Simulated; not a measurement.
Np I, 93 electrons, occupied as [Rn] 5f4 6d1 7s2.

Method: Dirac Kohn-Sham, PBE, spin-unpolarised, spherical densities, finite nucleus; open shells fill j = l - 1/2 first; Fermi nuclear charge, rms radius 5.7436 fm; computed with a radial shooting solver on a logarithmic mesh with Libxc functionals.

Energy parts (hartree):
total: -28860.0906
kinetic: 35497.3833
electron-nucleus: -74618.2957
Hartree: 10748.9196
exchange-correlation: -488.0977

Orbitals (lengths in bohr, moments of r in powers of bohr):
orbital  occ.  eigenvalue (hartree)   <1/r>
1s1/2       2             -4363.411   124.8
2s1/2       2             -818.3449   31.65
2p1/2       2             -790.2672   31.64
2p3/2       4             -641.8514   23.08
3s1/2       2             -207.3269   11.51
3p1/2       2             -194.3552   11.42
3p3/2       4             -160.0636   9.158
3d3/2       4             -139.2731   9.062
3d5/2       6             -132.3547   8.610
4s1/2       2             -53.17839   4.934
4p1/2       2             -47.27493   4.827
4p3/2       4             -38.28618   4.049
4d3/2       4             -28.82150   3.870
4d5/2       6             -27.17309   3.712
4f5/2       6             -14.72984   3.449
4f7/2       8             -14.29625   3.389
5s1/2       2             -11.87725   2.196
5p1/2       2              -9.56081   2.085
5p3/2       4              -7.40686   1.796
5d3/2       4              -3.99808   1.574
5d5/2       6              -3.67753   1.514
5f5/2       4              -0.15821  0.9659
5f7/2       0              -0.12324  0.9360
6s1/2       2              -1.80875  0.9252
6p1/2       2              -1.13605  0.8184
6p3/2       4              -0.78617  0.6948
6d3/2       1              -0.09079  0.4152
6d5/2       0              -0.07235  0.3854
7s1/2       2              -0.15549  0.3116
7p1/2       0              -0.05722  0.2312
7p3/2       0              -0.03611  0.1941

The highest occupied level is 6d3/2 at -2.470 eV. The configuration is held as typed, so some empty levels lie below it. For comparison, the ionisation energy in NIST's Atomic Spectra Database is 6.266 eV (measured). In exact Kohn-Sham theory the highest level is minus the ionisation energy, but local and semilocal functionals leave it too shallow, through self-interaction and a potential that decays too fast; potentials with the right tail come closer. The electron density at the nucleus is 6.755e+06 e/bohr^3. Summed over all electrons, <r^2> = 102.7 bohr^2, which gives a Langevin (diamagnetic) susceptibility term of -81.3 x 10^-6 cm^3/mol. The density falls to 0.001 e/bohr^3 at r = 5.32 bohr.

Beside tabulated values, note that spin-unpolarised runs miss the spin-polarisation part of the exchange energy of open shells.

Run time: the calculation behind this took 0.3 s on one thread (processor not recorded).
